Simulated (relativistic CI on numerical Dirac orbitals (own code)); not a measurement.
**Level scheme of No73+**

Calculated at this level of theory: Dirac-Coulomb-Breit CI, KLI orbitals optimised for each configuration, a model potential for QED, unscaled Slater integrals (own radial code, finite nucleus).

Configurations in the expansion (outside the closed core [Ar]): 3d10 4s, 3d10 4p, 3d10 4d, 3d10 4f, 3d10 5s, 3d10 5p, 3d10 5d, 3d10 5f, 3d10 5g, 3d9 4p2, 3d9 4s2, 3d8 4s 4p2, 3d10 6s, 3d9 4p 4d, 3d10 6p, 3d9 4s 4p. Levels of other configurations are missing.

The lowest level is 3d10 4s 2S_1/2, with 100 % of that term; Hund's rules for 3d10 4s give 2S with J = 1/2, in agreement.

```
No.  Configuration  Term    J  E (10³ cm⁻¹)    %  Lifetime (s)            jj configuration (%)
  1        3d10 4s    2S  1/2           0.0  100                                      4s (100)
  2        3d10 4p   2P°  1/2        1431.7  100      8.82e-12                     4p1/2 (100)
  3        3d10 4p   2P°  3/2        6032.7  100      1.10e-13                     4p3/2 (100)
  4        3d10 4d    2D  3/2        8034.5  100      8.85e-14                     4d3/2 (100)
  5        3d10 4d    2D  5/2        8929.5  100      7.79e-13                     4d5/2 (100)
  6        3d10 4f   2F°  5/2       10990.9  100      1.04e-12                     4f5/2 (100)
  7        3d10 4f   2F°  7/2       11270.8  100      2.00e-12                     4f7/2 (100)
  8        3d10 5s    2S  1/2       19921.5  100      1.48e-14                        5s (100)
  9        3d10 5p   2P°  1/2       20623.1  100      1.61e-14                     5p1/2 (100)
 10        3d10 5p   2P°  3/2       22820.3  100      4.22e-14                     5p3/2 (100)
 11        3d10 5d    2D  3/2       23791.0  100      3.24e-14                     5d3/2 (100)
 12        3d10 5d    2D  5/2       24232.8  100      2.29e-14                     5d5/2 (100)
 13        3d10 5f   2F°  5/2       25159.8  100      1.25e-14                     5f5/2 (100)
 14        3d10 5f   2F°  7/2       25314.6  100      1.25e-14                     5f7/2 (100)
 15        3d10 5g    2G  7/2       25828.4  100      7.04e-15                     5g7/2 (100)
 16        3d10 5g    2G  9/2       25899.1  100      7.16e-15                     5g9/2 (100)
 17        3d9 4s2    2D  5/2       26812.0  100      1.85e-11                   3d5/2^5 (100)
 18      3d9 4s 4p   4D°  5/2       28063.2   29      5.67e-11          3d5/2^5 4s 4p1/2 (100)
 19      3d9 4s 4p   2F°  7/2       28167.4   42      1.97e-11          3d5/2^5 4s 4p1/2 (100)
 20      3d9 4s 4p   2F°  5/2       28177.0   38      1.04e-11          3d5/2^5 4s 4p1/2 (100)
 21      3d9 4s 4p   2P°  3/2       28188.6   38      8.27e-12          3d5/2^5 4s 4p1/2 (100)
 22        3d9 4s2    2D  3/2       29279.6  100      5.82e-12           3d3/2^3 3d5/2^6 (100)
 23    3d9 4p2(1S)    2D  5/2       29676.0   37      3.65e-12           3d5/2^5 4p1/2^2 (100)
 24        3d10 6s    2S  1/2       29936.6  100      1.70e-14                        6s (100)
 25        3d10 6p   2P°  1/2       30327.4  100      1.86e-14                     6p1/2 (100)
 26      3d9 4s 4p   4F°  3/2       30533.7   64      1.38e-13  3d3/2^3 3d5/2^6 4s 4p1/2 (100)
 27      3d9 4s 4p   2F°  5/2       30636.9   40      9.24e-12  3d3/2^3 3d5/2^6 4s 4p1/2 (100)
 28      3d9 4s 4p   2P°  3/2       30665.1   29      2.53e-14  3d3/2^3 3d5/2^6 4s 4p1/2 (100)
 29      3d9 4s 4p   4D°  1/2       30676.8   52      2.13e-14  3d3/2^3 3d5/2^6 4s 4p1/2 (100)
 30        3d10 6p   2P°  3/2       31546.5  100      4.55e-14                     6p3/2 (100)
```

Energies count from the lowest computed level; ° marks odd parity; lifetimes are radiative, by E1, M1, E2, M2 decay to levels of this space only. Percentages are summed over parent terms; the parents shown are those of the largest component, closed shells are left out there. Filled j subshells are mostly left out of the jj labels.

The mean weight of the leading LS term, summed over parents, in these 30 levels is 82 %, and that of the leading jj configuration (from the same eigenvectors) 100 %, so jj coupling describes them better and the LS labels are nominal.

At this charge energies of transitions that change n are usually good to better than 1 %, and those within a shell (Δn = 0) to a few per cent.

LS names give the leading component of a level, which can be under half, so a name can repeat, a term be missing and a line seem to break the LS rules.

Cost: the calculation behind this needed 0.87 s on one thread (processor not recorded).
